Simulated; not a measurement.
Reactions of C₄H₉B (`C=C(C)BC`).

Program: an electronic-structure code. Geometries: PBE0-D4/def2-TZVP. ΔE: electronic, gas phase. CBS: MP2 limit from def2 TZ/QZ plus the TZ coupled-cluster correction, frozen cores. This one scheme is used for every species. Functionals use def2-TZVPP. B3LYP here is the variant with VWN-RPA as its local correlation; programs differ in this. Elements past krypton have def2 core potentials. For Au, I, Te outer-core shells are correlated without core-valence functions, which leaves a few kJ/mol of doubt a bond. Each species was taken in one conformer, which may not be the lowest.

```csv
reaction,B3LYP-D4 (eV),HF/CBS(def2) (eV)
`C=C(C)BC` + HI → `CBI` + propene,-0.55,-0.61
`C=C(C)BC` + `[SiH3][SiH2]Cl` → `CB[SiH2][SiH2]Cl` + propene,0.32,0.42
`C=C(C)BC` + `F[SiH]1[CH2][AlH]1` → `BC(=C)C` + `[CH3][Al]1[CH2][SiH]1F`,0.03,0.03
`C=C(C)BC` + `[SiH3]S` → `C=C(C)S[SiH3]` + `BC`,0.64,0.73
`C=C(C)BC` + `CC[SiH2]C` → `CBC[SiH2]C` + isobutene,-0.24,-0.23
`C=C(C)BC` + `[SH][Au]` → `C[S][Au]` + `BC(=C)C`,0.66,0.73
`C=C(C)BC` + `BS[SiH2][SiH2][SiH3]` → `BS[SiH2]BC` + `C=C(C)[SiH2][SiH3]`,0.56,0.51
`C=C(C)BC` + `O[SiH2]F` → `CBO[SiH2]F` + propene,-1.23,-1.39
`C=C(C)BC` + `OB(O)[TeH]` → `C[Te]B(O)O` + `BC(=C)C`,0.41,0.39
`C=C(C)BC` + `F/C=N/[SiH2]F` → `C=C(C)B(C)F` + `C=N[SiH2]F`,-1.66,-1.72
```

Question: Give the CCSD(T)/CBS values in the same order. (An estimate is asked.)

Answer: Computed: -0.61, 0.33, 0.02, 0.65, -0.26, 0.68, 0.57, -1.19, 0.37, -1.74 eV.

Largest T1 diagnostic: 0.025, for `[SH][Au]`, so its coupled-cluster energy is less sure.

Wall-clock times of runs on species here (2 to 16 atoms): PBE0-D4/def2-TZVPP single point (27 runs), 0.35 to 6.5 s each; B3LYP-D4/def2-TZVPP single point (27 runs), 0.4 to 11 s each; CCSD(T)/def2-TZVPP single point (27 runs), 0.8 s to 18 min each; PBE0-D4/def2-TZVP vibrational analysis (20 runs), 3.6 s to 5.1 min each. They ran on 2 to 4 threads of various AMD EPYC, Arm Neoverse and Intel Xeon processors (where recorded). Some hosts were shared with other jobs. The program was a development build.
